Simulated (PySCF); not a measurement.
## Astatine: a sound run and one with changed settings

Sound run: At+ [Xe] 4f14 5d10 6s2 6p4, At(2+) [Xe] 4f14 5d10 6s2 6p3. Calculation: PySCF 2.14, in cc-pVDZ-PP with ECP60MDF (4s3p2d, 23 functions); a scalar-relativistic core potential. In the sound run the correlated levels freeze 5s2 5p6 5d10 outside the core potential. The sound run starts from symmetry-adapted Hartree-Fock orbitals and uses a fine grid where one is needed.

Changed run: initial guess atom, at most 50 SCF cycles, level shift 0.1 hartree.

```json
{"species": "At+", "method": "UHF", "sound run (hartree)": "-261.02166", "changed run (hartree)": "-261.02166", "converged": "yes"}
{"species": "At+", "method": "MN15", "sound run (hartree)": "-261.55355", "changed run (hartree)": "-261.55355", "converged": "yes"}
{"species": "At+", "method": "M06-L", "sound run (hartree)": "-262.21925", "changed run (hartree)": "-262.21925", "converged": "yes"}
{"species": "At+", "method": "MP2", "sound run (hartree)": "-261.07150", "changed run (hartree)": "-261.06692", "converged": "yes"}
{"species": "At+", "method": "CCSD(T)", "sound run (hartree)": "-261.08251", "changed run (hartree)": "-261.08251", "converged": "yes"}
{"species": "At(2+)", "method": "UHF", "sound run (hartree)": "-260.41080", "changed run (hartree)": "-260.41080", "converged": "yes"}
{"species": "At(2+)", "method": "MN15", "sound run (hartree)": "-260.90417", "changed run (hartree)": "-260.90417", "converged": "yes"}
{"species": "At(2+)", "method": "M06-L", "sound run (hartree)": "-261.57160", "changed run (hartree)": "-261.57160", "converged": "yes"}
{"species": "At(2+)", "method": "MP2", "sound run (hartree)": "-260.44701", "changed run (hartree)": "-260.44371", "converged": "yes"}
{"species": "At(2+)", "method": "CCSD(T)", "sound run (hartree)": "-260.45642", "changed run (hartree)": "-260.45642", "converged": "yes"}
```

Ionisation energy of At+:

| method | sound run (eV) | changed run (eV) |
| --- | --- | --- |
| UHF | 16.622 | 16.622 |
| MN15 | 17.670 | 17.670 |
| M06-L | 17.623 | 17.623 |
| MP2 | 16.993 | 16.959 |
| SCS-MP2 | 17.001 | 16.966 |
| CCSD | 17.032 | 17.032 |
| CCSD(T) | 17.037 | 17.037 |

A level shift leaves the converged SCF energy unchanged but raises the virtual orbital energies, which shrinks MP2 if it is not removed.

For comparison, NIST gives 17.88 ± 0.02 eV between the lowest levels.

Run times: 16 of the runs behind this (PySCF) took 0.06 to 0.89 s of wall time each (median 0.34 s), on one thread of Intel Xeon Platinum 8375C. The hosts were shared with other jobs, which can slow a run. Work shared with other runs, such as the integrals, isn't counted.
